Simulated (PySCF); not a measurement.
## Where the electron goes

Species: 1-ethyl-1,4-cyclohexadiene, C₈H₁₂.
Z-matrix (Å and degrees, GFN2-xTB geometry), rows numbered from 1:
```
C 
C   1  1.5296
C   2  1.5040  1  112.11
C   3  1.3244  2  122.12  1   110.54
C   4  1.4971  3  124.35  2   179.81
C   5  1.4960  4  112.18  3   -11.69
C   6  1.3204  5  123.01  4    11.64
C   7  1.4964  6  123.47  5     0.54
H   1  1.0872  2  110.94  3    63.28
H   1  1.0880  2  110.31  3  -176.79
H   1  1.0879  2  110.19  3   -56.99
H   2  1.0936  1  108.99  3  -121.24
H   2  1.0919  1  108.98  3   121.26
H   4  1.0824  3  120.04  2     0.24
H   5  1.0987  4  109.61  3   110.13
H   5  1.0962  4  109.53  3  -133.66
H   6  1.0815  5  116.18  4  -168.27
H   7  1.0819  6  120.81  5   179.97
H   8  1.0978  3  109.45  2    71.13
H   8  1.0961  3  109.59  2   -45.28
```

Method used: TDDFT PBE0/def2-SVPD, vertical, gas phase, core orbitals frozen in the response in PySCF 2.14.0, density-fitted response routines.

Kohn–Sham orbitals with the atoms that hold most of them (Löwdin shares over 4%, at most four atoms; ? is withheld):

```csv
orbital,ε (eV),atoms
LUMO+2,0.97,"C7 14%, C3 12%, C6 12%, H19 11%"
LUMO+1,0.74,"C7 11%, C6 10%, C1 9%, C2 8%"
LUMO,0.48,?
HOMO,?,"C4 21%, C3 20%, C7 10%, C6 9%"
HOMO-1,-7.26,?
HOMO-2,-8.60,"C3 13%, C8 12%, C2 11%, C5 11%"
HOMO-3,-9.33,"C2 18%, C1 13%, C3 10%, C4 8%"
```

(1) Give the leading atoms of the LUMO.

(2) Which atoms hold the HOMO-1, and with what shares?

(3) What is the HOMO energy, and the HOMO–LUMO gap?

## Answers

(1) C7 (bonded to 2 C and H) 16%; C4 (bonded to 2 C and H) 16%; C3 (bonded to 3 C) 16%; C6 (bonded to 2 C and H) 16%.

(2) C6 (bonded to 2 C and H) 26%; C7 (bonded to 2 C and H) 26%; C4 (bonded to 2 C and H) 14%; C3 (bonded to 3 C) 12%.

(3) ε(HOMO) = -6.56 eV; the gap is 7.05 eV (0.2590 hartree).

Q: The HOMO–LUMO gap is 7.05 eV. Where does the response calculation put the lowest singlet, and from which orbitals?

A: S1 is at 5.92 eV (f = 0.0044), 1.13 eV below the gap, made of HOMO→LUMO (92%). 

Q: One configuration dominates each of S1 and S2. Which, and how do the shares of the two leading atoms of either orbital change from the occupied to the empty one?

A: 
- S1 (5.92 eV, f 0.0044), HOMO→LUMO (92%): C4 21% → 16%, C3 20% → 16%, C7 10% → 16%
- S2 (6.22 eV, f 0.010), HOMO→LUMO+1 (89%): C4 21% → at most 8%, C3 20% → at most 8%, C7 10% → 11%, C6 9% → 10%

One conformer stands for the species.

Cost: the TDDFT PBE0/def2-SVPD run behind this (20 atoms in its input) took 36 s on one thread of Intel Xeon 6975P-C, with a peak memory of 1.1 GiB. The host was shared, so the time is rough.
